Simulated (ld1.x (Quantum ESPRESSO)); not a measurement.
# einsteinium: ultrasoft pseudisation with LDA (PZ), scalar-relativistic reference atom.

ld1.x (Quantum ESPRESSO) 7.5 was run on this input:

```
&input
   title='Es', zed=99., rel=1, dft='PZ', iswitch=3,
   config='[Rn] 5f10 6d0 7s0 7p0',
   nld=4, rlderiv=3.60, eminld=-8.0, emaxld=5.0, deld=0.04
 /
 &inputp
   pseudotype=3, tm=.true., lloc=-1, rcloc=2.90,
   nlcc=.true., rcore=1.00,
   which_augfun='PSQ', rmatch_augfun_nc=.true.,
   file_pseudopw='Es.UPF', file_wfcaegen='ae.wfc', file_wfcncgen='nc.wfc', file_beta='beta', file_chi='chi', file_wfcusgen='us.wfc'
 /
8
6S  1  0   2.00   0.00  1.75  1.85  0.0
7S  2  0   0.00   0.00  1.75  1.85  0.0
6P  2  1   6.00   0.00  2.00  2.20  0.0
7P  3  1   0.00   0.00  2.00  2.20  0.0
6D  3  2   0.00   0.00  2.70  3.30  0.0
6D  3  2   0.00  -0.70  2.70  3.30  0.0
5F  4  3  10.00   0.00  0.70  0.95  0.0
5F  4  3   0.00   0.05  0.70  0.95  0.0
 &test
   configts(1)='5f10 6s2 6p6 6d0 7s0 7p0'
 /
```

Command:

```bash
ld1.x < Es.in > Es.out
```

Resulting log (shortened: banner, matrices, multipoles, cross overlaps and the repeated all-electron block are left out):

```
Program LD1 v.7.5
     --------------------------- All-electron run ----------------------------

     Es
     scalar relativistic calculation

     atomic number is 99.00
     dft =PZ   lsd =0 sic =0 latt =0  beta=0.20 tr2=1.0E-14
     Exchange-correlation= PZ
                           (   1   1   0   0   0   0   0)
     mesh =1297 r(mesh) =  99.97100 a.u. xmin = -7.00 dx = 0.01250
     1 Ry =  13.60569312 eV, c = 137.03599908

     n l     nl                  e(Ry)          e(Ha)          e(eV)
     1 0     1S 1( 2.00)    -10238.7106     -5119.3553   -139304.7549
     2 0     2S 1( 2.00)     -1972.0891      -986.0446    -26831.6397
     2 1     2P 1( 6.00)     -1589.5582      -794.7791    -21627.0406
     3 0     3S 1( 2.00)      -510.9101      -255.4551     -6951.2863
     3 1     3P 1( 6.00)      -406.6582      -203.3291     -5532.8672
     4 0     4S 1( 2.00)      -137.1146       -68.5573     -1865.5386
     4 1     4P 1( 6.00)      -103.2113       -51.6056     -1404.2612
     3 2     3D 1(10.00)      -327.0091      -163.5045     -4449.1848
     5 0     5S 1( 2.00)       -33.1202       -16.5601      -450.6240
     5 1     5P 1( 6.00)       -22.2499       -11.1250      -302.7257
     4 2     4D 1(10.00)       -72.9009       -36.4505      -991.8673
     6 0     6S 1( 2.00)        -6.4342        -3.2171       -87.5414
     5 2     5D 1(10.00)       -11.9033        -5.9517      -161.9527
     4 3     4F 1(14.00)       -42.0279       -21.0140      -571.8189
     6 1     6P 1( 6.00)        -3.8643        -1.9322       -52.5770
     5 3     5F 1(10.00)        -2.5080        -1.2540       -34.1230
     6 2     6D 1( 0.00)        -1.7430        -0.8715       -23.7150
     7 0     7S 1( 0.00)        -1.7917        -0.8958       -24.3772
     7 1     7P 1( 0.00)        -1.2403        -0.6201       -16.8751

     final scf error:  6.2E-15 reached in  32 iterations

     Etot =  -67625.878271 Ry,  -33812.939136 Ha, -920096.946931 eV

     Ekin =   82590.328360 Ry,   41295.164180 Ha, 1123698.662593 eV
     Encl = -173857.402845 Ry,  -86928.701423 Ha,-2365450.470271 eV
     Eh   =   24687.943979 Ry,   12343.971990 Ha,  335896.589622 eV
     Exc  =   -1046.747766 Ry,    -523.373883 Ha,  -14241.728875 eV

     normalization and overlap integrals

     s(1S/1S) =  1.000000  <r> =   0.0122  <r2> =    0.0002  r(max) =   0.0070
     s(2S/2S) =  1.000000  <r> =   0.0511  <r2> =    0.0031  r(max) =   0.0431
     s(2P/2P) =  1.000000  <r> =   0.0487  <r2> =    0.0029  r(max) =   0.0375
     s(3S/3S) =  1.000000  <r> =   0.1321  <r2> =    0.0200  r(max) =   0.1215
     s(3P/3P) =  1.000000  <r> =   0.1382  <r2> =    0.0222  r(max) =   0.1278
     s(4S/4S) =  1.000000  <r> =   0.2839  <r2> =    0.0910  r(max) =   0.2705
     s(4P/4P) =  1.000000  <r> =   0.3095  <r2> =    0.1087  r(max) =   0.2952
     s(3D/3D) =  1.000000  <r> =   0.1262  <r2> =    0.0186  r(max) =   0.1046
     s(5S/5S) =  1.000000  <r> =   0.5766  <r2> =    0.3717  r(max) =   0.5515
     s(5P/5P) =  1.000000  <r> =   0.6543  <r2> =    0.4805  r(max) =   0.6172
     s(4D/4D) =  1.000000  <r> =   0.3199  <r2> =    0.1176  r(max) =   0.2952
     s(6S/6S) =  1.000000  <r> =   1.2598  <r2> =    1.7719  r(max) =   1.1530
     s(5D/5D) =  1.000000  <r> =   0.7564  <r2> =    0.6496  r(max) =   0.6907
     s(4F/4F) =  1.000000  <r> =   0.3101  <r2> =    0.1117  r(max) =   0.2541
     s(6P/6P) =  1.000000  <r> =   1.5729  <r2> =    2.7758  r(max) =   1.4083
     s(5F/5F) =  1.000000  <r> =   1.0914  <r2> =    1.4404  r(max) =   0.8436
     s(6D/6D) =  1.000000  <r> =   2.3077  <r2> =    6.0433  r(max) =   1.9491
     s(7S/7S) =  1.000000  <r> =   2.9219  <r2> =    9.4727  r(max) =   2.6976
     s(7P/7P) =  1.000000  <r> =   3.6975  <r2> =   15.2199  r(max) =   3.4208

     ------------------------ End of All-electron run ------------------------

     --------------------- Generating US pseudopotential ---------------------

      Generating local potential from pseudized AE potential:
      Matching radius rcloc =   2.9000

      Local pseudo, rcloc= 2.872 Estimated cut-off energy=     2.78 Ry

      Computing core charge for nlcc:

       r > 1.00 : true rho core
       r < 1.00 : rho core = a sin(br)/r    a=  25.51  b=   2.69

      Integrated core pseudo-charge :  12.13
      Wfc-us  6S rcutus= 1.831  Estimated cut-off energy=    16.22 Ry
      Wfc-us  7S rcutus= 1.831  Estimated cut-off energy=    31.79 Ry
      Wfc-us  6P rcutus= 2.181  Estimated cut-off energy=    17.68 Ry
      Wfc-us  7P rcutus= 2.181  Estimated cut-off energy=    31.69 Ry
      Wfc-us  6D rcutus= 3.336  Estimated cut-off energy=    10.81 Ry
      Wfc-us  6D rcutus= 3.336  Estimated cut-off energy=    18.93 Ry
      Wfc-us  5F rcutus= 0.956  Estimated cut-off energy=   168.70 Ry
      Wfc-us  5F rcutus= 0.956  Estimated cut-off energy=   175.26 Ry

     Q pseudized with Bessel functions
     Expected ecutrho=    1042.4244 due to l1=  3   l2=  3

     ------------------- End of pseudopotential generation -------------------

     Computing logarithmic derivative in   3.61883
     Computing logarithmic derivative in   3.61883
     Computing the partial wave expansion
     R is outside the sphere for l=    0 j= 0.00
     R is outside the sphere for l=    0 j= 0.00
     R is outside the sphere for l=    1 j= 0.00
     R is outside the sphere for l=    1 j= 0.00
     R is outside the sphere for l=    2 j= 0.00
     R is outside the sphere for l=    2 j= 0.00
     R is outside the sphere for l=    3 j= 0.00
     R is outside the sphere for l=    3 j= 0.00

     ---------------------- Testing the pseudopotential ----------------------

     Es
     scalar relativistic calculation

     atomic number is 99.00   valence charge is 21.00
     dft =PZ   lsd =0 sic =0 latt =0  beta=0.20 tr2=1.0E-14
     mesh =1297 r(mesh) =  99.97100 xmin = -7.00 dx = 0.01250

     n l     nl             e AE (Ry)        e PS (Ry)    De AE-PS (Ry)
     4 3     5F   1(10.00)       -2.50800       -2.50800        0.00000
     1 0     6S   1( 2.00)       -6.43418       -6.43418        0.00000
     2 1     6P   1( 6.00)       -3.86434       -3.86434       -0.00000
     3 2     6D   1( 0.00)       -1.74302       -1.74302        0.00000
     2 0     7S   1( 0.00)       -1.79169       -1.79170        0.00000
     3 1     7P   1( 0.00)       -1.24030       -1.24030       -0.00000

     eps = 9.3E-15  iter =  3

     Etot =  -67625.878271 Ry,  -33812.939136 Ha, -920096.946931 eV
     Etotps =  -310.094485 Ry,    -155.047243 Ha,   -4219.050405 eV

     Ekin =     205.585400 Ry,     102.792700 Ha,    2797.131858 eV
     Encl =    -523.690691 Ry,    -261.845345 Ha,   -7125.174826 eV
     Ehrt =     229.093689 Ry,     114.546844 Ha,    3116.978423 eV
     Ecxc =     -59.211053 Ry,     -29.605527 Ha,    -805.607419 eV
     (Ecc =     -24.794433 Ry,     -12.397217 Ha,    -337.345447 eV)
     Epseu=    -161.871830 Ry,     -80.935915 Ha,   -2202.378440 eV

     ---------------------- End of pseudopotential test ----------------------
```

The ghost test of this file was not conclusive. Its overlap operator is not positive definite in a basis up to 400 Ry (lowest eigenvalue d -0.30), so the file is unfit for use: the generalised eigenproblem breaks down once the basis is large enough, and its test numbers describe a broken file.

Generation and configuration tests took about 5.5 s on one core of a shared server CPU.
